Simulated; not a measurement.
`C#C[BH][ZnH]` + PH₃ → `C#CBP` + `[ZnH2]`  (cleavage of the B–Zn bond)

Calculated with an electronic-structure code (gas phase, PBE0-D4/def2-TZVP geometries, no zero-point term in ΔE). CCSD(T)/CBS is the MP2 limit (def2-TZVPP, def2-QZVPP) plus CCSD(T) − MP2 in def2-TZVPP, frozen cores. This one scheme is used for every species. Functionals use def2-TZVPP. Scalar relativity is left out up to krypton. One conformer a species, not always the lowest.

| level | ΔE (eV) |
| --- | --- |
| PBE-D4 | -0.48 |
| CAM-B3LYP-D4 | -0.45 |

**Question.** What does CCSD(T)/CBS give? (An estimate is asked.)

**Answer.** The calculation gave: -0.44 eV. The listed levels differ from it by -0.04, -0.01 eV.

Largest T1 diagnostic among the species: 0.017.

Leaving LDA and LC-ωPBE aside and taking each functional with its dispersion term where it has one, the values, not all of them listed here, spread over 0.14 eV, from B97M-V to ωB97M-V. LDA lies −0.08 eV from PBE without D4. From BLYP to BHLYP (50 % exact exchange), in def2-TZVPP and without D4, ΔE moves by −0.03 eV.

CCSD(T)/CBS has its own doubt, a few kJ/mol, so smaller differences from it don't rank the levels.

Wall times of runs on species here (3 to 8 atoms): PBE-D4/def2-TZVPP single point (4 runs), 0.7 to 2.8 s each; PBE0-D4/def2-TZVP vibrational analysis (4 runs), 8.5 s to 1.8 min each. They ran on 2 threads of Arm Neoverse V1 or Arm Neoverse V2 (where recorded). Some hosts were shared, so the times are rough. The program was a development build.
